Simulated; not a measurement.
The numbers below are computed, except where a source is named.
Species: W XXIV. Configuration: [Kr] 4d10 4f5 (the NIST ground configuration). Code: a radial shooting solver on a logarithmic mesh with Libxc functionals. Model: scalar-relativistic Kohn-Sham, BLYP, spin-polarised, spherical densities, finite nucleus; open shells are filled with parallel spins first (spin-orbit coupling, left out, can overturn this in heavy ions); Fermi nuclear charge, rms radius 5.3658 fm.

Radial electron density D(r) = 4 pi r^2 rho(r):

r (bohr)  D(r) (e/bohr)  spin D(r)
0.002327          26.17  -0.000421
0.002624          30.64  -0.000491
0.002982          36.03  -0.000575
0.003362          41.65  -0.000661
0.003791          47.82  -0.000755
0.004309          54.91  -0.000862
0.004858          61.92  -0.000968
0.005477          69.12   -0.00108
0.006225          76.75   -0.00120
0.007019          83.56   -0.00131
0.007978          90.08   -0.00143
0.008995          95.13   -0.00154
0.01014           98.81   -0.00167
0.01153           100.9   -0.00185
0.013             101.1   -0.00207
0.01477           99.55   -0.00241
0.01665           96.82   -0.00288
0.01878           93.60   -0.00354
0.02134           90.72   -0.00453
0.02406           89.72   -0.00574
0.02713           91.36   -0.00721
0.03083           96.69   -0.00895
0.03477           104.9    -0.0105
0.03951           115.8    -0.0116
0.04455           126.0    -0.0116
0.05023           133.6   -0.00967
0.05709           136.6   -0.00403
0.06437           133.4    0.00698
0.07258           125.5     0.0278
0.08249           115.1     0.0701
0.093             107.8      0.144
0.1057            106.1      0.290
0.1192            110.9      0.533
0.1344            118.7      0.935
0.1527            124.0       1.61
0.1722            120.4       2.55
0.1957            106.0       3.93
0.2207            86.38       5.54
0.2488            68.37       7.36
0.2828            58.00       9.33
0.3188            58.04       10.9
0.3595            63.20       11.8
0.4086            66.57       11.8
0.4606            62.61       10.8
0.5236            50.52       8.94
0.5903            35.57       6.74
0.6656            21.55       4.56
0.7564            10.62       2.63
0.8529            4.614       1.36
0.9616            1.686      0.598
1.093            0.4709      0.205
1.232            0.1165     0.0610
1.401           0.02069     0.0130
1.579          0.003143    0.00227

D(r) has 4 maxima, at r = 0.0124, 0.0566, 0.155, 0.409 bohr, and minima at 0.0239, 0.102, 0.299 bohr, inside which lie 1.90, 11.15, 29.62 electrons.

Timing: the run behind this took 0.26 s (wall time) on one thread (processor not recorded).
